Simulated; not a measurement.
Isoelectronic series with 29 electrons, all held in the configuration [Ar] 3d10 4s1, which need not be the ground one along the series. Method: Dirac Kohn-Sham, LDA (Slater exchange, Perdew-Wang correlation), spin-unpolarised, spherical densities, finite nucleus; Fermi nuclear charge, rms radius of each element as measured or else 0.836 A^(1/3) + 0.57 fm; computed with a radial shooting solver on a logarithmic mesh with Libxc functionals. Total energies (hartree) and mean radii <r> (bohr) (* marks an orbital that is empty in some or all of the ions):

ion    E (hartree)  4p1/2*   4s1/2   3d5/2
Ag18+  -5183.15220  0.7989  0.7834  0.3380
Cs26+   -7453.8116  0.6097  0.6066  0.2668
Eu34+  -10186.1027  0.4916  0.4936  0.2207
Lu42+  -13411.1521  0.4099  0.4141  0.1883
Au50+  -17170.6546  0.3493  0.3546  0.1642
Fr58+  -21520.2957  0.3023  0.3081  0.1455
Am66+  -26537.5654  0.2642  0.2702  0.1305
Lr74+  -32334.1525  0.2324  0.2385  0.1183
Rg82+  -39072.2624  0.2049  0.2113  0.1081

Time and hardware: 9 timed runs behind this took 0.11 to 0.12 s of wall time each (median 0.12 s), on one thread (processor not recorded).
